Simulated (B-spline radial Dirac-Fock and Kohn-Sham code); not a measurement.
These are calculated numbers from a radial B-spline solver; the model is Dirac-Fock ΔSCF + Breit + QED. Free atoms and ions in their tabulated ground configurations, energies from the vacuum level.

**Question.** Order these levels by binding energy, lowest first.
A. Hs⁶⁺ 4p1/2
B. No⁶⁺ 3p3/2
C. Pa³⁺ 3p1/2
D. Tl 3s
E. V⁺ 1s
F. U⁶⁺ 3d3/2

**Answer.** A (2481.0 eV), D (3719.0 eV), F (3817.7 eV), C (5040.0 eV), E (5479.1 eV), B (5816.4 eV).
